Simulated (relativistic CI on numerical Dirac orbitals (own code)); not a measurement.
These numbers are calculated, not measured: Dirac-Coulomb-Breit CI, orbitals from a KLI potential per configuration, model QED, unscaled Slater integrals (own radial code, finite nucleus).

The strongest absorption lines from the ground level of an ion, among the configurations computed and to levels below about 949 eV (vacuum wavelength in Å, gf): 23.051 (0.25), 23.082 (0.25), 23.407 (5.4), 24.356 (2.7), 25.788 (1.2), 26.631 (0.21), 26.795 (0.37), 27.116 (0.54).

**Question.** Which ion is it?
A. Mc⁷⁷⁺
B. Mt⁶⁹⁺
C. Bk⁵⁹⁺
D. Mt⁷¹⁺

**Answer.** D. Mt⁷¹⁺ has 38 electrons and the ground level 4s2 4p6 4d2 3F_2; the strongest line goes to 4s2 4p6 4d 4f 3G°_3. The pattern of lines fixes the number of electrons, and along that sequence the line energies rise steadily with the charge (about as its square where n changes within one kind of shell, about linearly where n is kept but much faster in heavy ions where fine structure, which grows about as Z⁴, sets the gap, and irregularly where shells cross), which fixes Z. Configurations outside the model, such as inner-shell arrays, can give stronger lines. At this charge energies of transitions that change n are usually good to better than 1 %, and those within a shell (Δn = 0) to a few per cent.

LS names give the leading component of a level, which can be under half, so a name can repeat, a term be missing and a line seem to break the LS rules.

The run behind this needed 1.7 s on one thread of Intel Xeon Platinum 8375C (Ice Lake). The host was shared, so the time is rough.
